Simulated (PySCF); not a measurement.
Gas-phase reaction: 2 Te(CH₃)₂ ⇌ 2 H₂Te + C₄H₆ (cyclic) + 2 H

Method: PySCF energies plus ideal-gas RRHO corrections (1 bar). † marks an energy on the PBE0/def2-TZVP geometry and frequencies. CCSD(T) freezes the core. Open shells (unrestricted): H (multiplicity 2); the rest are closed-shell singlets. B3LYP is the form with VWN-RPA correlation. Te: scalar-relativistic def2 core potential, no spin-orbit coupling. CCSD(T) isn't extrapolated to the basis-set limit.

B3LYP/def2-TZVP† gives ΔH°(298 K) = 667 kJ.

Problem. What do HF/def2-TZVP†, LDA/def2-TZVP†, CCSD(T)/def2-TZVPP† give?

Solution. HF/def2-TZVP†: 544 kJ; LDA/def2-TZVP†: 704 kJ; CCSD(T)/def2-TZVPP†: 676 kJ. For scale, ΔH°(298 K) is 667 kJ at this level, 673 kJ at ωB97M-V/def2-TZVP†, and runs from 544 to 704 kJ over the 18 levels computed.
